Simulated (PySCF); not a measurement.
AgCl, charge +1, doublet, at a GFN2-xTB geometry (such geometries of metal compounds can be far from the true shape) (the multiplicity is a formal guess) (core potentials on Ag).

Here is a job for PySCF.
```python
from pyscf import gto, scf, dft

mol = gto.Mole()
mol.atom = '''
    Ag   -0.000000   -0.000000   -0.607686
    Cl    0.000000    0.000000    1.680074
'''
mol.basis = 'def2-svp'
mol.ecp = {'Ag': 'def2-svp'}
mol.charge = 1
mol.spin = 1
mol.verbose = 4
mol.build()

mf = dft.UKS(mol)
mf.xc = 'pbe0'
mf.kernel()
mf.analyze()
```

Task: What does this run give for the number of basis functions, HOMO energy, <S^2>, total energy, nuclear repulsion energy?

Result: 
| Property | Result |
|---|---|
| number of basis functions | 49 |
| HOMO energy | -15.49 eV |
| <S^2> | 0.753 |
| total energy | -606.515898 Ha |
| nuclear repulsion energy | 74.7125 Eh |

These values belong to the state on which the SCF converged, which isn't shown to be the lowest.
